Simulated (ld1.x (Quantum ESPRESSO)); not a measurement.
Cutoff test, Ga (Z = 31), PAW

- Element: Ga
- Generator: ld1.x (Quantum ESPRESSO) 7.5
- Type: PAW
- Functional: PBE
- Relativity: scalar-relativistic
- Frozen core: [Ar] 3d10
- Valence charge: 3
- Reference configuration: 4s2 4p1
- Partial waves: 4s (bound): rcut 1.25, rcutus 1.75 bohr; 4s channel at 1.35 Ry: rcut 1.25, rcutus 1.75 bohr; 4p (bound): rcut 1.90, rcutus 2.45 bohr; 4p channel at 3.35 Ry: rcut 1.90, rcutus 2.45 bohr
- Local potential: all-electron potential smoothed inside 1.75 bohr (lloc = -1)
- Core correction: a·sin(br)/r model core, default radius (core density twice the valence density)
- Augmentation charge: PSQ, inside the norm-conserving radii

The pseudo-atom Hamiltonian at the reference potential is diagonalised in spherical Bessel functions j_l(qr) that vanish at 20 bohr, with q² up to the cutoff. All-electron valence levels (Ry): 4s -0.6577, 4p -0.1896.

Task: How do the lowest levels (Ry) of each channel move with the cutoff, and are there ghosts?

Result:

| cutoff (Ry) | s #1 | p #1 | p #2 | d #1 | f #1 | f #2 | Σ f·Δε (mRy) |
| --- | --- | --- | --- | --- | --- | --- | --- |
| 8 | -0.6518 | -0.1889 | 0.0242 | 0.0469 | 0.1018 | 0.2253 | 12.6 |
| 10 | -0.6556 | -0.1893 | 0.0241 | 0.0468 | 0.1018 | 0.2253 | 4.4 |
| 12 | -0.6571 | -0.1895 | 0.0241 | 0.0468 | 0.1018 | 0.2253 | 1.2 |
| 15 | -0.6575 | -0.1895 | 0.0241 | 0.0468 | 0.1018 | 0.2253 | 0.5 |
| 18 | -0.6575 | -0.1896 | 0.0241 | 0.0467 | 0.1018 | 0.2253 | 0.4 |
| 21 | -0.6576 | -0.1896 | 0.0241 | 0.0467 | 0.1018 | 0.2253 | 0.3 |
| 400 | -0.6577 | -0.1896 | 0.0241 | 0.0467 | 0.1018 | 0.2253 | 0.0 |

Result: no extra level below or beside the all-electron valence levels (s, p, d, f tested); 10 mRy is reached at 10 Ry and 1 mRy at 15 Ry.

Test run stopped at test 1 of 7 (negative rho).

Timing: the run behind this took 0.77 s of wall time on one thread (processor not recorded).
